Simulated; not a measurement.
The gradient vanishes at this geometry of CH4Cl2Si2 (point group Cs).

```xyz
9

Si    -1.4630    -0.2788     0.1692
Cl     2.0934    -0.6695     1.7814
Cl     3.3680     0.9005    -0.8793
Si     1.6632     0.2154     0.0001
C      0.0877     0.3454    -0.6326
H     -1.4392    -1.7607     0.3870
H     -2.6155     0.0455    -0.7278
H     -1.7131     0.3542     1.5036
H      0.0185     0.8480    -1.6017
```
Charge 0, spin multiplicity 1.

**Question.** Minimum or saddle, according to PBE/def2-TZVP, restricted as run?

**Answer.** First-order saddle, 105i cm⁻¹. Harmonic wavenumbers (cm⁻¹): 105i, 73, 104, 172, 191, 251, 451, 540, 595, 617, 647, 728, 897, 905, 922, 942, 1113, 2145, 2149, 2164, 3103. The lowest imaginary mode moves mainly H7, H6, H8. Stepping along it and relaxing lowers the energy by 1.11 kcal/mol: the bonds are kept (that point against this one: another conformation, H–Si–C–Si torsions 0/120° against 60/180°), and the point group is then Cs (minimum). Another start of this set ends 5.79 kcal/mol lower than the final point ([SiH2]=C[SiH](Cl)Cl; Cs).
